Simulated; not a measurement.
Rf III, configuration [Rn] 5f14 7s2. All-electron calculation, scalar-relativistic Kohn-Sham, BLYP, spin-unpolarised, spherical densities, point nucleus. Program: a radial shooting solver on a logarithmic mesh with Libxc functionals.

Normalised radial functions P(r) = r R(r), r in bohr:

r	5p	6s
0.002293	0.0342	0.1512
0.003647	0.0682	0.1628
0.005847	0.1329	0.1433
0.0093	0.2401	0.0692
0.01491	0.3866	-0.0717
0.02371	0.4839	-0.2140
0.03801	0.3166	-0.1830
0.06046	-0.2565	0.1348
0.09693	-0.6543	0.3102
0.1542	0.1851	-0.2182
0.2471	0.8945	-0.3040
0.3931	-0.6884	0.5940
0.6302	-1.5089	-0.0964
1.002	-0.4988	-1.1376
1.607	-0.0347	-0.6205
2.555	-0.0004	-0.0909
4.097	0.0000	-0.0024
6.516	0.0000	0.0000

5p: eigenvalue -354.87 eV, 3 radial nodes at r = 0.0506, 0.144, 0.336 bohr, <r> = 0.600 bohr, 90 % of the charge inside 0.851 bohr. 6s: eigenvalue -96.284 eV, 5 radial nodes at r = 0.0120, 0.0513, 0.133, 0.289, 0.612 bohr, <r> = 1.14 bohr, 90 % of the charge inside 1.61 bohr.

Cost: the run behind this needed 0.26 s on one thread (processor not recorded).
